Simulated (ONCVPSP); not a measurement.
gold (Au): ONCV pseudisation with revPBE, scalar-relativistic reference atom.

The input file (ONCVPSP 4.0.1):

```
# ATOM AND REFERENCE CONFIGURATION
# atsym  z   nc   nv     iexc    psfile
  Au 79.00   10    3  -102130      upf
#
#   n    l    f
    1    0    2.00
    2    0    2.00
    2    1    6.00
    3    0    2.00
    3    1    6.00
    3    2   10.00
    4    0    2.00
    4    1    6.00
    4    2   10.00
    4    3   14.00
    5    0    2.00
    5    1    6.00
    5    2    9.50
#
# PSEUDOPOTENTIAL AND OPTIMIZATION
# lmax
    2
#
#   l,   rc,      ep,       ncon, nbas, qcut
    0    1.40    0.00    3    7    9.50
    1    1.55    0.00    4    9    9.90
    2    1.35    0.00    3    6    6.00
#
# LOCAL POTENTIAL
# lloc, lpopt,  rc(5),   dvloc0
    4    5    1.00    0.00
#
# VANDERBILT-KLEINMAN-BYLANDER PROJECTORs
# l, nproj, debl
    0    1    2.90
    1    2    3.80
    2    2    3.80
#
# MODEL CORE CHARGE
# icmod, fcfact, rcfact
    3    2.75    1.75
#
# LOG DERIVATIVE ANALYSIS
# epsh1, epsh2, depsh
   -6.00    5.00    0.04
#
# OUTPUT GRID
# rlmax, drl
    6.00    0.01
#
# TEST CONFIGURATIONS
# ncnf
    4
# nvcnf
#   n    l    f
    4
    5    0    2.00
    5    1    6.00
    5    2   10.00
    6    0    1.00
#
    3
    5    0    2.00
    5    1    6.00
    5    2   10.00
#
    3
    5    0    2.00
    5    1    6.00
    5    2    9.00
#
    3
    5    0    2.00
    5    1    6.00
    5    2    7.00
#
```

Command:

```bash
oncvpsp.x < Au.dat > Au.out
```

Output (shortened: citation, most of the input echo, consistency checks and plot data are left out):

```
ONCVPSP  (Optimized Norm-Conservinng Vanderbilt PSeudopotential)
scalar-relativistic version 4.0.1

#   n    l    f        energy (Ha)
    1    0    2.00    -2.9695397E+03
    2    0    2.00    -5.2437984E+02
    2    1    6.00    -4.5329918E+02
    3    0    2.00    -1.2418207E+02
    3    1    6.00    -1.0356981E+02
    3    2   10.00    -8.1583706E+01
    4    0    2.00    -2.7380474E+01
    4    1    6.00    -2.0623579E+01
    4    2   10.00    -1.2518987E+01
    4    3   14.00    -3.5224891E+00
    5    0    2.00    -4.5240382E+00
    5    1    6.00    -2.7386239E+00
    5    2    9.50    -7.7416425E-01

Reference configufation results
  iterations    23
  all-electron total energy (Ha)   -1.90115872D+04

Begin loop to  construct optimized pseudo wave functions
and semi-local pseudopoentials for all angular momenta

Calculating optimized projector #   1

 for l=   0

    Fraction of norm inside rc  0.930935
    Optimizing pswf for qcut=   9.50 a_B^-1,  ecut=  45.16 Ha
    Residual kinetic energy error=  1.19D-06 Ha

    Energy error per electron        Cutoff
         Ha          eV             Ha
         0.01000     0.27211       25.74
         0.00100     0.02721       32.07
         0.00010     0.00272       36.97
         0.00001     0.00027       41.10

   Wellstate for l =  1  n =  7
     eigenvalue =   1.0614
     asymptotic potential =   1.5614
     half-point radius =  3.3399

Calculating optimized projector #   1

 for l=   1

    Fraction of norm inside rc  0.900180
    Optimizing pswf for qcut=   9.90 a_B^-1,  ecut=  49.04 Ha
    Residual kinetic energy error=  1.01D-07 Ha

    Energy error per electron        Cutoff
         Ha          eV             Ha
         0.01000     0.27211       20.63
         0.00100     0.02721       30.32
         0.00010     0.00272       36.66
         0.00001     0.00027       41.57

Calculating optimized projector #   2

 for l=   1

    Fraction of norm inside rc  0.053729
    Optimizing pswf for qcut=   9.90 a_B^-1,  ecut=  49.04 Ha
    Residual kinetic energy error=  2.52D-07 Ha

    Energy error per electron        Cutoff
         Ha          eV             Ha
         0.01000     0.27211       10.95
         0.00100     0.02721       28.09
         0.00010     0.00272       36.09
         0.00001     0.00027       41.88

   Wellstate for l =  2  n =  7
     eigenvalue =   3.0258
     asymptotic potential =   3.5258
     half-point radius =  2.7568

Calculating optimized projector #   1

 for l=   2

    Fraction of norm inside rc  0.449431
    Optimizing pswf for qcut=   5.99 a_B^-1,  ecut=  17.95 Ha
    Residual kinetic energy error=  2.70D-03 Ha

    Energy error per electron        Cutoff
         Ha          eV             Ha
         0.01000     0.27211       15.45
         0.00100     0.02721       20.34
         0.00010     0.00272       55.72
         0.00001     0.00027       71.76

Calculating optimized projector #   2

 for l=   2

    Fraction of norm inside rc  0.060297
    Optimizing pswf for qcut=   5.99 a_B^-1,  ecut=  17.95 Ha
    Residual kinetic energy error=  3.95D-03 Ha

    Energy error per electron        Cutoff
         Ha          eV             Ha
         0.01000     0.27211       15.91
         0.00100     0.02721       20.67
         0.00010     0.00272       35.72
         0.00001     0.00027       61.97

Construct Vanderbilt / Kleinmman-Bylander projectors

B matrix Hermiticity error, ll=   1
   1   2   -5.4802E-04

  Orthonormal projector coefficients  1.4526E+01  2.1470E+00

B matrix Hermiticity error, ll=   2
   1   2   -4.8071E-04

  Orthonormal projector coefficients  9.3638E+00  1.2835E+00

Model core correction analysis
  based on d2Exc/dn_idn_j

d2excae - all-electron derivatives

   -3.053242D-02   -2.597320D-02   -1.329499D-02
   -2.597329D-02   -2.520994D-02   -1.643292D-02
   -1.329508D-02   -1.643294D-02   -1.878881D-02

d2excps - pseudofunction derivatives with no core correction

   -4.479974D-02   -3.512036D-02   -1.637789D-02
   -3.512131D-02   -3.057678D-02   -1.821249D-02
   -1.637836D-02   -1.821260D-02   -1.946839D-02

rms 2nd derivative error    6.876069E-03

rmatch, rhocmatch    0.7870   20.6681

Teter function model core charge with specified parameters

d2excps - pseudofunction derivatives with core correction

   -2.669191D-02   -2.226676D-02   -1.171971D-02
   -2.226683D-02   -2.084845D-02   -1.411788D-02
   -1.171974D-02   -1.411783D-02   -1.716016D-02

rms 2nd derivative error    2.973637E-03

Pseudoatom total energy -137.229717

Diagnostic tests using Vanderbilt-Kleinman-Bylander pseudopotentials
  1 or more projectors used as specified by nproj input data

   l    rcore       rmatch      e in        delta e   norm test  slope test

   0   1.4060062   1.4486956  -4.5240382   0.0000029   1.0000005   0.9999925

   1   1.5565136   1.6037727  -2.7386239  -0.0000020   1.0002046   1.0002122
   1   1.5565136   1.6037727   1.0613761   0.0000684   1.0004121   1.0004121

   2   1.3564361   1.3976205  -0.7741642  -0.0000087   1.0001096   1.0000727
   2   1.3564361   1.3976205   3.0258357   0.0000350   1.0005791   1.0005791

 Testing for bound ghosts
   n   l    E NL Schr. Eq   E Basis Diag.   E Cutoff

   1   0       -4.524035       -4.524030     65.05

   2   1       -2.738626       -2.738623    163.74

   3   2       -0.774173       -0.766531     99.64

 Testing for highly-localized positive-energy ghosts
       l    <radius>/rc     E Basis Diag.   E Cutoff

       0        0.228922       -3.683370     65.05  WARNING - GHOST(+)

Test configuration 0

   n   l     f        eae           eps        diff
   1   0  2.0000-2969.53973783
   2   0  2.0000 -524.37983914
   2   1  6.0000 -453.29917940
   3   0  2.0000 -124.18207466
   3   1  6.0000 -103.56981308
   3   2 10.0000  -81.58370605
   4   0  2.0000  -27.38047425
   4   1  6.0000  -20.62357863
   4   2 10.0000  -12.51898651
   4   3 14.0000   -3.52248910
   5   0  2.0000   -4.52403815   -4.52403527    2.89D-06
   5   1  6.0000   -2.73862388   -2.73862585   -1.97D-06
   5   2  9.5000   -0.77416425   -0.77417291   -8.66D-06

    Total energies and differences
      AE_ref= -1.90115872D+04  AE_tst= -1.90115872D+04  dif=  0.00D+00
      PS_ref= -1.37229717D+02  PS_tst= -1.37229717D+02  dif=  0.00D+00
      PSP excitation error=  0.00D+00

Test configuration 1

psatom: WARNING lschvkbb convergence error n,l,iter=   2   0   2
ea(ii),et,emin,emax -4.802505E-01 -5.282756E-01 -5.282756E-01 -5.282756E-01
run_config: WARNING for fully non-local PS atom, stg. 2
 WARNING no output for configuration 2

Test configuration 2

   n   l     f        eae           eps        diff
   1   0  2.0000-2969.30444057
   2   0  2.0000 -524.14391692
   2   1  6.0000 -453.06327567
   3   0  2.0000 -123.94648086
   3   1  6.0000 -103.33422280
   3   2 10.0000  -81.34802917
   4   0  2.0000  -27.14508029
   4   1  6.0000  -20.38819130
   4   2 10.0000  -12.28358649
   4   3 14.0000   -3.28720020
   5   0  2.0000   -4.29046976   -4.29058615   -1.16D-04
   5   1  6.0000   -2.50786620   -2.50784539    2.08D-05
   5   2 10.0000   -0.56008695   -0.55999321    9.37D-05

    Total energies and differences
      AE_ref= -1.90115872D+04  AE_tst= -1.90119202D+04  dif= -3.33D-01
      PS_ref= -1.37229717D+02  PS_tst= -1.37562667D+02  dif= -3.33D-01
      PSP excitation error=  1.04D-05

Test configuration 3

   n   l     f        eae           eps        diff
   1   0  2.0000-2969.79232708
   2   0  2.0000 -524.63318010
   2   1  6.0000 -453.55250938
   3   0  2.0000 -124.43476924
   3   1  6.0000 -103.82250289
   3   2 10.0000  -81.83653642
   4   0  2.0000  -27.63273684
   4   1  6.0000  -20.87581485
   4   2 10.0000  -12.77121725
   4   3 14.0000   -3.77451191
   5   0  2.0000   -4.77328646   -4.77324245    4.40D-05
   5   1  6.0000   -2.98422186   -2.98436082   -1.39D-04
   5   2  9.0000   -1.00146403   -1.00167869   -2.15D-04

    Total energies and differences
      AE_ref= -1.90115872D+04  AE_tst= -1.90111439D+04  dif=  4.43D-01
      PS_ref= -1.37229717D+02  PS_tst= -1.36786276D+02  dif=  4.43D-01
      PSP excitation error= -1.23D-04

Test configuration 4

   n   l     f        eae           eps        diff
   1   0  2.0000-2970.94858703
   2   0  2.0000 -525.79342983
   2   1  6.0000 -454.71283817
   3   0  2.0000 -125.58853070
   3   1  6.0000 -104.97623261
   3   2 10.0000  -82.99145465
   4   0  2.0000  -28.78185400
   4   1  6.0000  -22.02456486
   4   2 10.0000  -13.91968249
   4   3 14.0000   -4.92097278
   5   0  2.0000   -5.89637552   -5.89757315   -1.20D-03
   5   1  6.0000   -4.08476790   -4.08719991   -2.43D-03
   5   2  7.0000   -2.01791873   -2.02058094   -2.66D-03

    Total energies and differences
      AE_ref= -1.90115872D+04  AE_tst= -1.90081513D+04  dif=  3.44D+00
      PS_ref= -1.37229717D+02  PS_tst= -1.33790563D+02  dif=  3.44D+00
      PSP excitation error= -3.24D-03
```

Note: ghosts flagged at negative energy: s at -100.2 eV; no localised positive-energy state flagged. A true bound ghost makes a file unfit for plane-wave use.

The run took about 4.7 s on one core of a shared server CPU.
